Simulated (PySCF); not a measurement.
C$_{4}$H$_{16}$CuN$_{4}$, charge +2, doublet (typed; the unrestricted solution is spin-contaminated), geometry from GFN2-xTB (such geometries of metal compounds can be far from the true shape); PySCF with SVWN5/STO-3G.

PySCF was given this input:
```python
from pyscf import gto, scf, dft

mol = gto.M(
    atom='''
Cu    0.00000000   -0.00000000   -0.00000000
C     0.50924227    2.82251707    0.31848481
C     1.75678233    2.26313967   -0.34536581
N     1.88318899    0.85075420    0.06750223
N    -0.62703332    1.96844581   -0.08240354
H     0.35017150    3.86557784    0.02853921
H     0.60718824    2.78206317    1.40574021
H     2.63982099    2.84488570   -0.06400837
H     1.65693386    2.29932378   -1.43259865
H     2.19234726    0.81236032    1.04071425
H     2.60239690    0.39202038   -0.49142067
H    -0.86614233    2.16405180   -1.05644653
H    -1.44685370    2.20137426    0.47771289
C    -1.75573471   -2.26714323   -0.32375933
C    -0.51028989   -2.81851352    0.35064033
N     0.62725138   -1.96927918   -0.05687932
N    -1.88340706   -0.84992084    0.07178062
H    -2.63966092   -2.84549740   -0.03822717
H    -1.65248308   -2.31633277   -1.41016337
H    -0.35033156   -3.86496613    0.07369633
H    -0.61163902   -2.76505418    1.43702180
H     0.86940547   -2.17652214   -1.02775847
H     1.44530955   -2.19547320    0.50854851
H    -2.19561041   -0.79988998    1.04349074
H    -2.60085275   -0.39792144   -0.49484073
''',
    basis='sto-3g',
    charge=2,
    spin=1,
    verbose=4,
)

mf = dft.UKS(mol)
mf.xc = 'lda,vwn'
mf.kernel()
```

What the program printed (banner, timings and long lists left out):

```
PySCF version 2.14.0

[INPUT] verbose = 4
[INPUT] num. atoms = 25
[INPUT] num. electrons = 95
[INPUT] charge = 2
[INPUT] spin (= nelec alpha-beta = 2S) = 1
[INPUT] symmetry False subgroup None
[INPUT] Mole.unit = angstrom
[INPUT] Symbol           X                Y                Z      unit          X                Y                Z       unit  Magmom
[...]
nuclear repulsion = 820.844254683458
number of shells = 48
number of NR pGTOs = 222
number of NR cGTOs = 74
basis = sto-3g
ecp = {}

******** <class 'pyscf.dft.uks.UKS'> ********
method = UKS
initial guess = minao
damping factor = 0
level_shift factor = 0
DIIS = <class 'pyscf.scf.diis.CDIIS'>
diis_start_cycle = 1
diis_space = 8
diis_damp = 0
SCF conv_tol = 1e-09
SCF conv_tol_grad = None
SCF max_cycles = 50
direct_scf = True
direct_scf_tol = 1e-13
number electrons alpha = 48  beta = 47
XC library pyscf.dft.libxc version 7.1.2
    S. Lehtola, C. Steigemann, M. J. T. Oliveira, and M. A. L. Marques,  SoftwareX 7, 1–5 (2018)
XC functionals = lda,vwn
    P. A. M. Dirac,  Math. Proc. Cambridge Philos. Soc. 26, 376 (1930)
    F. Bloch,  Z. Phys. 57, 545 (1929)
    S. H. Vosko, L. Wilk, and M. Nusair,  Can. J. Phys. 58, 1200 (1980)
radial grids:
    Treutler-Ahlrichs [JCP 102, 346 (1995); DOI:10.1063/1.469408] (M4) radial grids

becke partition: Becke, JCP 88, 2547 (1988); DOI:10.1063/1.454033
pruning grids: <function nwchem_prune>
grids dens level: 3
symmetrized grids: False
atomic radii adjust function: <function treutler_atomic_radii_adjust>
small_rho_cutoff = 0
Set gradient conv threshold to 3.16228e-05
tot grids = 289648
init E= -1990.18526703047

cycle= 1 E= -1967.6853069459  delta_E= 22.5  |g|= 2.11  |ddm|= 8.28
cycle= 2 E= -1982.271224162  delta_E= -14.6  |g|= 1.66  |ddm|= 7.18
cycle= 3 E= -1988.8088679624  delta_E= -6.54  |g|= 1.01  |ddm|= 5.56
cycle= 4 E= -1965.21960657945  delta_E= 23.6  |g|= 3.19  |ddm|= 8.22
cycle= 5 E= -1964.6358263269  delta_E= 0.584  |g|=  2.9  |ddm|= 0.642
cycle= 6 E= -1965.35289700129  delta_E= -0.717  |g|= 2.95  |ddm|= 1.35
cycle= 7 E= -1965.27150615665  delta_E= 0.0814  |g|= 3.01  |ddm|= 1.83
cycle= 8 E= -1965.69019141546  delta_E= -0.419  |g|= 2.99  |ddm|= 3.29
cycle= 9 E= -1965.82106238312  delta_E= -0.131  |g|= 3.04  |ddm|= 0.457
cycle= 10 E= -1964.81311543618  delta_E= 1.01  |g|= 2.86  |ddm|= 1.18

cycle= 11 E= -1989.64094747827  delta_E= -24.8  |g|= 1.33  |ddm|=  7.1
cycle= 12 E= -1988.22455636575  delta_E= 1.42  |g|= 1.32  |ddm|= 4.39
cycle= 13 E= -1988.63441555134  delta_E= -0.41  |g|= 1.32  |ddm|= 4.65
cycle= 14 E= -1989.47006821874  delta_E= -0.836  |g|=  1.3  |ddm|=  2.2
cycle= 15 E= -1989.49177734423  delta_E= -0.0217  |g|= 1.29  |ddm|= 0.13
cycle= 16 E= -1989.58708037932  delta_E= -0.0953  |g|= 1.27  |ddm|= 0.129

cycle= 17 E= -1989.12471228478  delta_E= 0.462  |g|= 1.31  |ddm|= 0.705
cycle= 18 E= -1989.37373472063  delta_E= -0.249  |g|= 1.31  |ddm|= 2.16
cycle= 19 E= -1990.04286151293  delta_E= -0.669  |g|= 1.17  |ddm|= 1.13
cycle= 20 E= -1990.43007848472  delta_E= -0.387  |g|= 0.953  |ddm|= 0.662
cycle= 21 E= -1989.0792211681  delta_E= 1.35  |g|= 1.06  |ddm|= 3.35
cycle= 22 E= -1988.7960678916  delta_E= 0.283  |g|= 1.28  |ddm|= 4.31
cycle= 23 E= -1989.667129818  delta_E= -0.871  |g|= 1.25  |ddm|= 1.67
cycle= 24 E= -1989.79001289383  delta_E= -0.123  |g|= 1.21  |ddm|= 0.229

cycle= 25 E= -1991.00692634606  delta_E= -1.22  |g|= 0.484  |ddm|= 1.83
cycle= 26 E= -1989.67631369946  delta_E= 1.33  |g|= 1.25  |ddm|= 2.73
cycle= 27 E= -1989.44101188532  delta_E= 0.235  |g|= 1.28  |ddm|= 1.53

cycle= 28 E= -1988.37920128142  delta_E= 1.06  |g|= 1.09  |ddm|= 2.33
cycle= 29 E= -1990.44013498324  delta_E= -2.06  |g|= 0.911  |ddm|= 3.02

cycle= 30 E= -1991.02384817368  delta_E= -0.584  |g|= 0.437  |ddm|= 1.76
cycle= 31 E= -1991.24652508359  delta_E= -0.223  |g|= 0.148  |ddm|= 2.22
cycle= 32 E= -1991.23633390224  delta_E= 0.0102  |g|= 0.185  |ddm|=  1.8
cycle= 33 E= -1991.27519341143  delta_E= -0.0389  |g|= 0.117  |ddm|= 0.858
cycle= 34 E= -1991.28509866918  delta_E= -0.00991  |g|= 0.0751  |ddm|= 0.828
cycle= 35 E= -1991.29109226685  delta_E= -0.00599  |g|= 0.0519  |ddm|= 1.47
cycle= 36 E= -1991.29121391881  delta_E= -0.000122  |g|= 0.0529  |ddm|= 1.37
cycle= 37 E= -1991.2882327215  delta_E= 0.00298  |g|= 0.0636  |ddm|= 1.41
cycle= 38 E= -1991.29280362546  delta_E= -0.00457  |g|= 0.0442  |ddm|= 0.253
cycle= 39 E= -1991.29282656509  delta_E= -2.29e-05  |g|= 0.0453  |ddm|= 0.145
cycle= 40 E= -1991.29360079574  delta_E= -0.000774  |g|= 0.0468  |ddm|= 0.682
cycle= 41 E= -1991.29790105683  delta_E= -0.0043  |g|= 0.0558  |ddm|= 0.485
cycle= 42 E= -1991.29791382675  delta_E= -1.28e-05  |g|= 0.0558  |ddm|= 0.0733
cycle= 43 E= -1991.29068689466  delta_E= 0.00723  |g|= 0.0444  |ddm|= 0.96
cycle= 44 E= -1991.29697208831  delta_E= -0.00629  |g|= 0.0493  |ddm|= 0.723
cycle= 45 E= -1991.29871843781  delta_E= -0.00175  |g|= 0.0539  |ddm|= 0.333
cycle= 46 E= -1991.29852476788  delta_E= 0.000194  |g|= 0.0501  |ddm|= 0.162
cycle= 47 E= -1991.29954806213  delta_E= -0.00102  |g|= 0.0415  |ddm|= 0.297
cycle= 48 E= -1991.26898100486  delta_E= 0.0306  |g|=  0.1  |ddm|= 1.41
cycle= 49 E= -1991.29491911395  delta_E= -0.0259  |g|= 0.0384  |ddm|= 0.877
cycle= 50 E= -1991.29516971376  delta_E= -0.000251  |g|= 0.0388  |ddm|= 0.167
SCF not converged.
SCF energy = -1991.29516971376 after 50 cycles  <S^2> = 1.7572357  2S+1 = 2.8335389
```

The run did not converge; its last values are not results.
